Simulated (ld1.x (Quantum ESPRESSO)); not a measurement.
**uranium (U): TM pseudisation with BP86, scalar-relativistic reference atom.**

```
Element                 : U
Generator               : ld1.x (Quantum ESPRESSO) 7.5
Type                    : norm-conserving Troullier–Martins (Kleinman–Bylander form)
Functional              : BP86
Relativity              : scalar-relativistic
Frozen core             : [Xe] 4f14
Valence charge          : 24
Reference configuration : 5d10 5f3 6s2 6p6 6d1.5 7s1.5 7p0
Partial waves           : 6s (bound): rc 1.60 bohr; 5d (bound): rc 1.20 bohr; 5f (bound): rc 1.15 bohr; 6p (bound): rc 2.50 bohr
Local potential         : the p channel
Core correction         : none
```

Occupied shells without a wave of their own: 6d, 7s. They enter only through the test configuration that unscreens the potential.

Poles of the logarithmic derivatives, all-electron (AE) and pseudo (PS). s: poles at -3.3, 4.1 (AE) and -3.3, 0.8 (PS) Ry. p: poles at -1.2 (AE) and -1.2, 4.7 (PS) Ry. d: poles at 1.5 (AE) and 2.4 (PS) Ry. f: poles at -0.0 (AE) and -0.0 (PS) Ry. Test radius 2.71 bohr.

* Cutoffs needed: 140 Ry and 160 Ry (the cutoffs (Ry, on a coarse ladder) from which the occupation-weighted sum of valence levels, in a spherical-Bessel basis at the reference potential, stays within 10 and 1 mRy of its value at 400 Ry)
* Ghost test: no extra level below or beside the all-electron valence levels (s, d, f, p tested) (spherical-Bessel basis up to 400 Ry, 20 bohr box)
* Configuration tests: 1 of 7 tests not solved or not reliable; not counted: 5d10 5f3 6s2 6p6 6d1 7s1 7p1 (an occupied level unbound or not found, printed error -1.8 eV)

Cost: the run behind this needed 8 s of wall time on one thread (processor not recorded).
